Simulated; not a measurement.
Reactions of C3H8BN, SMILES `BNCC=C`.

Gas-phase electronic energies from the program, PBE0-D4/def2-TZVP geometries. CCSD(T)/CBS adds triple-zeta CCSD(T) − MP2 to the extrapolated MP2 energy (def2 sets, frozen cores). This one scheme is used for every species. Functionals use def2-TZVPP. def2 core potentials past Kr. For In, Te outer-core shells are correlated without core-valence functions, which leaves a few kJ/mol of doubt a bond. Each species was taken in one conformer, which may not be the lowest. Close contacts that the SMILES don't draw, and that count in the energies: H···Al 1.92 Å in `B[S][Al]([F])[F]`.

```csv
reaction,B2PLYP (eV),PBE-D4 (eV),HF/CBS(def2) (eV),CCSD(T)/CBS(def2) (eV)
`BNCC=C` + `F[SiH2]F` → `B[SiH](F)F` + `C=CCN`,2.09,2.03,1.95,2.03
`BNCC=C` + `[NH2][InH2]` → `C=C[NH][InH2]` + `BNC`,0.06,-0.01,0.10,0.11
`BNCC=C` + `N=CO` → `BN=CO` + `C=CCN`,0.56,0.50,0.62,0.62
`BNCC=C` + H₂O → `C=CCO` + `BN`,0.18,0.20,0.10,0.27
`BNCC=C` + H₂Te → `BNC[TeH]` + `C=C`,0.10,0.08,0.21,0.06
`BNCC=C` → `NCC1BC1`,2.07,1.85,2.16,2.01
`BNCC=C` + `[F][Al]([F])[SH]` → `B[S][Al]([F])[F]` + `C=CCN`,0.79,0.67,0.93,0.68
`BNCC=C` + `CCN` → `C=CNCC` + `BNC`,0.01,-0.07,0.07,0.09
```

Largest T1 diagnostic: 0.016, for `[NH2][InH2]`.

Wall-clock times of runs on species here: PBE0-D4/def2-TZVP vibrational analysis (17 runs), 0.8 s to 2.8 min each. They ran on 2 to 4 threads of various AMD EPYC, Arm Neoverse and Intel Xeon processors (where recorded). Some shared hosts; development build.
